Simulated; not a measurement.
C₈H₁₀O₂RuSi⁺, that is Ru(C5H4Me)(CO)2(SiH3) with one electron fewer. Charge 1, multiplicity 2. Geometry PBE0-D4/def2-SVP, that of the neutral singlet; atoms count from 1.

```csv
atom,x (Å),y (Å),z (Å)
Ru1,-0.5069,0.4639,0.0587
C2,1.4751,-0.5388,0.5789
C3,2.7958,0.1313,0.7682
C4,0.5266,-0.8468,1.5908
C5,-0.5596,-1.5730,0.9967
C6,-0.2726,-1.7293,-0.3876
C7,0.9636,-1.0728,-0.6561
H8,3.0802,0.7176,-0.1166
H9,3.5825,-0.6213,0.9400
H10,2.7805,0.8056,1.6351
H11,0.6194,-0.5871,2.6448
H12,-1.4315,-1.9650,1.5175
H13,-0.8872,-2.2601,-1.1139
H14,1.4634,-1.0261,-1.6227
C15,0.1011,2.0280,-0.7322
O16,0.5149,2.9776,-1.2293
C17,-1.7229,1.4029,1.1007
O18,-2.4691,1.9591,1.7746
Si19,-2.2083,0.4542,-1.6263
H20,-3.3093,-0.5179,-1.3008
H21,-1.6571,0.0226,-2.9568
H22,-2.8782,1.7754,-1.8635
```

In the def2 sets Ru takes a core potential; there is no spin–orbit coupling.

Estimate the Mulliken populations from the PBE0/def2-TZVP orbitals of the program.


```
atom  charge (e)  spin (α − β)  d electrons
 Ru1        0.28          0.39         6.66
  C2        0.13          0.11            –
  C3       -0.43          0.00            –
  C4       -0.11          0.15            –
  C5       -0.13          0.00            –
  C6       -0.05          0.10            –
  C7       -0.15         -0.01            –
  H8        0.17          0.00            –
  H9        0.20          0.02            –
 H10        0.17          0.00            –
 H11        0.20         -0.01            –
 H12        0.20          0.00            –
 H13        0.21          0.00            –
 H14        0.20          0.00            –
 C15        0.02         -0.03            –
 O16       -0.03          0.08            –
 C17        0.03         -0.03            –
 O18       -0.02          0.08            –
Si19        0.00          0.11            –
 H20        0.03          0.00            –
 H21        0.03          0.00            –
 H22        0.05          0.03            –
```
Mulliken values and Mayer orders depend strongly on the basis.

Where does the spin sit?

Summed by element: Ru 0.39, C 0.29, H 0.04, O 0.16, Si 0.11, of 1 unpaired in all. Largest on single atoms: Ru1 0.39, C4 0.15, Si19 0.11.

And the Mayer bond orders between bonded heavy atoms (over 0.3)?

Ru1–C2 0.38 (2.28 Å); Ru1–C4 0.45 (2.27 Å); Ru1–C5 0.43 (2.24 Å); Ru1–C6 0.43 (2.25 Å); Ru1–C7 0.45 (2.24 Å); Ru1–C15 1.05 (1.86 Å); Ru1–C17 1.04 (1.86 Å); Ru1–Si19 0.92 (2.39 Å); C2–C3 1.02 (1.49 Å); C2–C4 1.12 (1.42 Å); C2–C7 1.16 (1.44 Å); C4–C5 1.21 (1.44 Å); C5–C6 1.20 (1.42 Å); C6–C7 1.19 (1.43 Å); C15–O16 2.33 (1.15 Å); C17–O18 2.33 (1.15 Å).
